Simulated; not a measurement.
Species: Ga₂O, charge 0, multiplicity 1. 
Structure (B3LYP-D3(BJ)/def2-TZVP minimum search):
SMILES: [Ga][O][Ga]
```xyz
3

Ga     0.0000     0.0000    -1.8134
O      0.0000     0.0000     0.0000
Ga     0.0000     0.0000     1.8134
```

Computed values are from the program. Cores are frozen in the correlated levels unless marked. UHF or UKS for open shells. Spin-orbit coupling is left out. The frozen core is the preceding noble-gas configuration, with the filled d and f shells of earlier blocks. Non-relativistic. CBS(X,Y): correlation extrapolated as X^-3; Hartree-Fock from the larger set. The bracket is a focal-point correction in the basis named.

Task: What is the T1 diagnostic at CCSD/aug-cc-pVQZ?

Result: 0.020.

Task: What is the atomisation energy De at CCSD(T)/CBS(aug-cc-pVTZ,aug-cc-pVQZ)?

Result: 907.1 kJ/mol.

Task: What is the vertical ionisation energy (to the doublet) at RI-MP2/CBS(aug-cc-pVTZ,aug-cc-pVQZ)+[CCSD(T)-MP2]/aug-cc-pVTZ?

Result: 8.43 eV.

Task: What is the total energy at CCSD(T)/CBS(aug-cc-pVTZ,aug-cc-pVQZ)?

Result: -3921.9788 Eh.
